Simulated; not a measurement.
Reaction (formal exchange of groups at the Si–Si bond): `C[SiH2][SiH](F)Cl` + `BC` → `CB[SiH2]C` + `F[SiH2]Cl`

Isolated molecules relaxed with PBE0-D4/def2-TZVP; ΔE leaves out vibrations. CCSD(T)/CBS is the MP2 limit (def2-TZVPP, def2-QZVPP) plus CCSD(T) − MP2 in def2-TZVPP, frozen cores. This one scheme is used for every species. Functionals use def2-TZVPP. One conformer a species, not always the lowest.

```tsv
species	PBE energy (Eh)
`C[SiH2][SiH](F)Cl`	-1180.31571
`BC`	-65.84762
`CB[SiH2]C`	-395.67704
`F[SiH2]Cl`	-850.47887
```

Problem. Work out ΔE.

Solution. ΔE = (-395.67704) + (-850.47887) − (-1180.31571) − (-65.84762) = 0.00742 Eh = +0.20 eV. CCSD(T)/CBS gives +0.17 eV.

Largest T1 diagnostic among the species: 0.011.

The D4 term adds +0.04 eV with B3LYP and +0.02 eV with PBE0; it sums over pairs of atoms, weighted by their polarisabilities, and B3LYP, whose exchange is more repulsive, gets the larger term.

B3LYP here is the variant with VWN-RPA as its local correlation; programs differ in this.

Wall-clock times of runs on species here (5 to 13 atoms): PBE0-D4/def2-TZVPP single point (4 runs), 1.3 to 3.8 s each; CCSD(T)/def2-TZVPP single point (4 runs), 6.5 s to 3.1 min each. They ran on 2 to 4 threads of AMD EPYC 7R13 or Arm Neoverse V2 (where recorded). Some hosts were shared, and the program was a development build.
